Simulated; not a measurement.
Cost and result for the atomization energy of CH₄ClInOS, SMILES `C[O][In]([SH])[Cl]` (9 atoms, 8 bonds).

```tsv
atom	x (Å)	y (Å)	z (Å)
C1	1.696	-0.135	-0.087
O2	0.414	-0.643	0.199
In3	-1.227	0.410	-0.037
S4	-3.345	-0.506	0.415
Cl5	-0.911	2.588	-0.764
H6	2.345	-0.280	0.783
H7	2.134	-0.677	-0.933
H8	1.702	0.934	-0.335
H9	-2.807	-1.691	0.759
```

The species carries charge 0 and has multiplicity 1. Correlated methods include outer-core shells of In, which these sets cover unevenly. In: def2 effective core potential. Geometry: relaxed with PBE0-D4/def2-TZVP. It is one conformer, not always the lowest. Program: an electronic-structure code. All runs use 4 threads of an Arm Neoverse V2 on a shared host. Times are those of one run each, without the atoms' runs, and a repeat can differ threefold. Electronic energies, without spin–orbit coupling; frozen cores. CCSD(T)/CBS adds CCSD(T) − MP2 in def2-TZVPP to the MP2 limit, and its time is that of the two runs behind it. T1 = 0.015. With those shells the extrapolation isn't a true limit. HSE06 is the plane-wave form, built on full-range PBE exchange.

CCSD(T)/CBS is a level of theory with its own doubt, some kJ/mol a heavy atom from the limit and from the frozen cores, so smaller differences don't rank the functionals.

| level | functions | wall time |
| --- | --- | --- |
| LDA (SPW92)/def2-TZVPP | 252 | 1.4 s |
| PBE-D4/def2-TZVPP (with forces) | 252 | 2.9 s |
| PBE0-D4/def2-TZVPP | 252 | 3.9 s |
| HSE06-D4/def2-TZVPP | 252 | 4.1 s |
| BHLYP-D4/def2-TZVPP | 252 | 4.2 s |
| CAM-B3LYP-D4/def2-TZVPP | 252 | 4.4 s |
| r2SCAN-D4/def2-TZVPP (with forces) | 252 | 6 s |
| PBE-QIDH/def2-TZVPP | 252 | 7 s |
| CCSD(T)/def2-SVP | 110 | 8 s |
| ωB97M-V/def2-TZVPP (with forces) | 252 | 14 s |
| MP2/def2-QZVPP | 456 | 21 s |
| CCSD(T)/def2-TZVPP | 252 | 4.4 min |
| CCSD(T)/CBS(def2) | – | 4.7 min |

Q: What atomization energy does each give, and how far from CCSD(T)/CBS? (Best estimate.)

A: The calculation gave: 
| level | atomization (kJ/mol) | difference from CCSD(T)/CBS | per bond |
| --- | --- | --- | --- |
| LDA (SPW92)/def2-TZVPP | 3365.1 | 441.6 | 55.2 |
| PBE-D4/def2-TZVPP (with forces) | 2957.6 | 34.1 | 4.3 |
| PBE0-D4/def2-TZVPP | 2895.7 | -27.8 | -3.5 |
| HSE06-D4/def2-TZVPP | 2898.2 | -25.3 | -3.2 |
| BHLYP-D4/def2-TZVPP | 2781.1 | -142.4 | -17.8 |
| CAM-B3LYP-D4/def2-TZVPP | 2890.4 | -33.1 | -4.1 |
| r2SCAN-D4/def2-TZVPP (with forces) | 2919.9 | -3.6 | -0.5 |
| PBE-QIDH/def2-TZVPP | 2881.9 | -41.6 | -5.2 |
| CCSD(T)/def2-SVP | 2706.9 | -216.6 | -27.1 |
| ωB97M-V/def2-TZVPP (with forces) | 2917.6 | -5.9 | -0.7 |
| MP2/def2-QZVPP | 2942.8 | 19.3 | 2.4 |
| CCSD(T)/def2-TZVPP | 2826.8 | -96.7 | -12.1 |
| CCSD(T)/CBS(def2) | 2923.5 | 0.0 | 0.0 |

From BLYP to BHLYP (50 % exact exchange), in def2-TZVPP and without D4, the atomization energy moves by −75.0 kJ/mol: exact exchange takes away binding that semilocal exchange gives to molecules. Leaving LDA and LC-ωPBE aside and taking each functional with its dispersion term where it has one, the values spread over 176.5 kJ/mol, from BHLYP-D4 to PBE-D4. LDA lies +428.3 kJ/mol from PBE without D4, its usual overbinding. The D4 term adds +33.7 kJ/mol with B3LYP and +18.0 kJ/mol with PBE0; it sums over pairs of atoms, weighted by their polarisabilities, and B3LYP, whose exchange is more repulsive, gets the larger term.

B3LYP here is the variant with VWN-RPA as its local correlation; programs differ in this.

Spin–orbit coupling would lower the free In atoms strongly, and the atomization energy with them, by more than many differences here.
